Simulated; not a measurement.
`[SiH3]B[CH2][SnH3]` + `B[SiH](C)Cl` → `ClB[CH2][SnH3]` + `B[SiH](C)[SiH3]`  (redistribution)

Isolated molecules relaxed with PBE0-D4/def2-TZVP; ΔE leaves out vibrations. CCSD(T)/CBS adds triple-zeta CCSD(T) − MP2 to the extrapolated MP2 energy (def2 sets, frozen cores). def2 core potentials past Kr. For Sn outer-core shells are correlated without core-valence functions, which leaves a few kJ/mol of doubt a bond. One conformer a species, not always the lowest.

```
             species  CCSD(T)/CBS(def2) energy (Eh)
`[SiH3]B[CH2][SnH3]`                     -571.32551
       `B[SiH](C)Cl`                     -815.33808
    `ClB[CH2][SnH3]`                     -740.28486
   `B[SiH](C)[SiH3]`                     -646.38404
```

Question: Work out ΔE.

Answer: ΔE = (-740.28486) + (-646.38404) − (-571.32551) − (-815.33808) = -0.00531 Eh = -13.9 kJ/mol.

Largest T1 diagnostic among the species: 0.013.

From PBE to PBE0 (25 % exact exchange), in def2-TZVPP and without D4, ΔE moves by +3.5 kJ/mol.

Wall times of runs on species here (10 to 13 atoms): PBE0-D4/def2-TZVPP single point (4 runs), 2.9 to 4.1 s each; PBE0-D4/def2-TZVP vibrational analysis (3 runs), 2.6 to 3.9 min each. They ran on 2 to 4 threads of various Arm Neoverse and Intel Xeon processors (where recorded). Some hosts were shared, and the program was a development build.
